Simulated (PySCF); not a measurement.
A compound of formula C23H14Si has these computed shifts in ppm, with the number of atoms in brackets (GIAO KT3/pcSseg-1, gas phase, PySCF SCF with an in-house response code, fitting set def2-universal-JFIT, grid level 2, non-relativistic, on the GFN2-xTB geometry; 13C, 1H, 29Si against isolated TMS).

1H: 9.74 (1), 9.35 (1), 9.33 (1), 9.14 (1), 9.04 (1), 8.18 (1), 8.18 (1), 8.16 (1), 8.02 (1), 7.92 (1), 7.85 (1), 7.77 (1), 7.74 (1), 6.82 (1)
13C: 140.2 (1), 131.3 (1), 125.3 (1), 124.0 (1), 123.5 (1), 123.5 (1), 122.7 (1), 122.5 (1), 121.7 (1), 121.3 (1), 120.5 (1), 120.2 (1), 119.9 (1), 119.4 (1), 119.3 (1), 119.2 (1), 119.2 (1), 118.0 (1), 116.6 (1), 116.4 (1), 116.1 (1), 116.1 (1), 115.0 (1)
29Si: 62.3 (1)

Task: Which structure gave them?

Result: c1ccc2c(c1)cc1ccc3cc4cc[siH]cc4c4ccc2c1c34. Other isomers were not compared.

The KT3/pcSseg-1 NMR shielding run behind this (38 atoms in its input) took 1.8 min on one thread of Arm Neoverse N1, with a peak memory of 0.74 GiB. The host was shared with other jobs.
